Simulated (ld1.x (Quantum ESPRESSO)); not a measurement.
**What the settings do to the TM semilocal potential of Np**

Base potential:

neptunium (Np), norm-conserving Troullier–Martins (semilocal form), made with ld1.x (Quantum ESPRESSO) 7.5 (revPBE, scalar-relativistic). Core [Xe] 4f14 5d10, reference 5f4 6s2 6p6 6d1 7s2 7p0. Waves: 6s (bound): rc 1.80 bohr; 6p (bound): rc 2.10 bohr; 5f (bound): rc 1.80 bohr; 6d (bound): rc 2.70 bohr. Local part: the d channel. Core correction: a·sin(br)/r model core inside 1.15 bohr.

Occupied shells without a wave of their own: 7s. They enter only through the test configuration that unscreens the potential, and ld1.x also counts them in the model core charge.

All-electron outer shells of the reference configuration (revPBE, scalar-relativistic, ld1.x):

```json
{"shell": "5p", "level (eV)": "-217.34", "outermost node (bohr)": "0.40", "outermost maximum (bohr)": "0.69"}
{"shell": "5d", "level (eV)": "-104.64", "outermost node (bohr)": "0.42", "outermost maximum (bohr)": "0.78"}
{"shell": "6s", "level (eV)": "-49.93", "outermost node (bohr)": "0.76", "outermost maximum (bohr)": "1.32"}
{"shell": "6p", "level (eV)": "-23.97", "outermost node (bohr)": "0.87", "outermost maximum (bohr)": "1.58"}
{"shell": "7s", "level (eV)": "-4.25", "outermost node (bohr)": "1.71", "outermost maximum (bohr)": "3.42"}
{"shell": "5f", "level (eV)": "-4.25", "outermost node (bohr)": "0.43", "outermost maximum (bohr)": "1.02"}
{"shell": "6d", "level (eV)": "-2.22", "outermost node (bohr)": "1.05", "outermost maximum (bohr)": "2.35"}
{"shell": "7p", "level (eV)": "-1.12", "outermost node (bohr)": "2.17", "outermost maximum (bohr)": "4.92"}
```

Cutoffs, loose and tight: the cutoffs (Ry, on a coarse ladder) from which the occupation-weighted sum of valence levels, in a spherical-Bessel basis at the reference potential, stays within 10 and 1 mRy of its value at 400 Ry. They do not see the model core or the augmentation charge, which bear on the density cutoff. Test errors are all-electron minus pseudo excitation energies from the reference, over the configurations 5f4 6s2 6p6 6d1 7s1 7p0; 5f4 6s2 6p6 6d1 7s0 7p0; 5f4 6s2 6p6 6d0 7s0 7p0; 5f4 6s1 6p6 6d1 7s2 7p0; 5f4 6s2 6p6 6d0 7s2 7p1; 5f3 6s2 6p6 6d2 7s2 7p0; 5f4 6s2 6p6 6d1 7s1 7p1. A dash means not determined; rows that change the core or the reference have their own tests. The largest error is taken over the tests solved by every variant that gives reliable tests at all: 5f3 6s2 6p6 6d2 7s2 7p0; 5f4 6s1 6p6 6d1 7s2 7p0; 5f4 6s2 6p6 6d0 7s0 7p0; 5f4 6s2 6p6 6d1 7s0 7p0; 5f4 6s2 6p6 6d1 7s1 7p0.

With those shells counted twice in exchange and correlation these files are broken, and their errors move erratically; no question is asked of them.

A semilocal file is local in each channel, so a ghost entry of none says nothing of the separable form that plane-wave codes build from it.

```csv
change,outcome,"cutoff, loose","cutoff, tight",bound ghosts,largest test error (meV)
base,"generated, misses its reference levels by 0.23 eV",90 Ry,100 Ry,none,-1801
wave 6p (bound): rc 2.10 bohr becomes 6p (bound): rc 1.46 bohr,"generated, misses its reference levels by 0.23 eV",100 Ry,160 Ry,none,-1801
wave 6p (bound): rc 2.10 bohr becomes 6p (bound): rc 1.72 bohr,"generated, misses its reference levels by 0.23 eV",90 Ry,100 Ry,none,-1802
wave 6p (bound): rc 2.10 bohr becomes 6p (bound): rc 1.98 bohr,"generated, misses its reference levels by 0.23 eV",90 Ry,100 Ry,none,-1802
wave 6p (bound): rc 2.10 bohr becomes 6p (bound): rc 2.18 bohr,"generated, misses its reference levels by 0.23 eV",90 Ry,100 Ry,none,-1801
wave 6p (bound): rc 2.10 bohr becomes 6p (bound): rc 2.52 bohr,"generated, misses its reference levels by 0.23 eV",90 Ry,100 Ry,none,-1800
wave 6p (bound): rc 2.10 bohr becomes 6p (bound): rc 2.86 bohr,"generated, misses its reference levels by 0.23 eV",90 Ry,100 Ry,none,-1798
wave 6p (bound): rc 2.10 bohr becomes 6p (bound): rc 3.06 bohr,"generated, misses its reference levels by 0.23 eV",90 Ry,100 Ry,none,-1796
```

Reading the sweep of the p radius (base included, trends over the rows without a ghost): The loose cutoff stays near 90 Ry.

Run times: 8 timed runs behind this needed 3.7 to 5 s of wall time each (median 3.9 s), on one thread (processor not recorded).
